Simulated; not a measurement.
`[GeH3][NH][GeH3]` + `N=C1O[SiH2]1` → `[GeH3]/[N]=C1\O[SiH2]1` + `[NH2][GeH3]`  (ligand exchange at a Ge–N bond)

Calculated with an electronic-structure code (gas phase, PBE0-D4/def2-TZVP geometries, no zero-point term in ΔE). CCSD(T)/CBS is the MP2 limit (def2-TZVPP, def2-QZVPP) plus CCSD(T) − MP2 in def2-TZVPP, frozen cores. Functionals use def2-TZVPP. For Ge outer-core shells are correlated without core-valence functions, which leaves a few kJ/mol of doubt a bond. Scalar relativity is left out up to krypton. Each species was taken in one conformer, which may not be the lowest.

**Question.** Is it downhill or uphill in electronic energy at CCSD(T)/CBS, and by how much? (Estimate.)

**Answer.** Computed: Downhill: ΔE = -4.8 kJ/mol.

**Question.** What do these levels give: BLYP-D4, r2SCAN-D4, CAM-B3LYP-D4, r2SCANh, CAM-B3LYP, LC-ωPBE? (Best estimate.)

**Answer.** The calculation gave: BLYP-D4 -10.6, r2SCAN-D4 -6.9, CAM-B3LYP-D4 -6.2, r2SCANh -6.1, CAM-B3LYP -6.0, LC-ωPBE -3.0 kJ/mol.

Largest T1 diagnostic among the species: 0.017.

From BLYP to BHLYP (50 % exact exchange), in def2-TZVPP and without D4, ΔE moves by +4.6 kJ/mol. At CCSD(T), def2-SVP lies +3.5 kJ/mol from the extrapolated value and def2-TZVPP −0.3 kJ/mol. Leaving LDA and LC-ωPBE aside and taking each functional with its dispersion term where it has one, the values, not all of them listed here, spread over 6.0 kJ/mol, from BLYP-D4 to ωB97X-V. LDA lies +3.2 kJ/mol from PBE without D4.

Wall-clock times of runs on species here (7 to 10 atoms): BLYP-D4/def2-TZVPP single point (4 runs), 1.1 to 2.5 s each; B3LYP-D4/def2-TZVPP single point (4 runs), 1.9 to 6.5 s each; wB97X-V/def2-TZVPP single point (4 runs), 4.2 to 10 s each; PBE0-D4/def2-TZVP vibrational analysis (4 runs), 38 s to 3.2 min each. They ran on 2 to 4 threads of Arm Neoverse V2 (where recorded). Some hosts were shared, and the program was a development build.
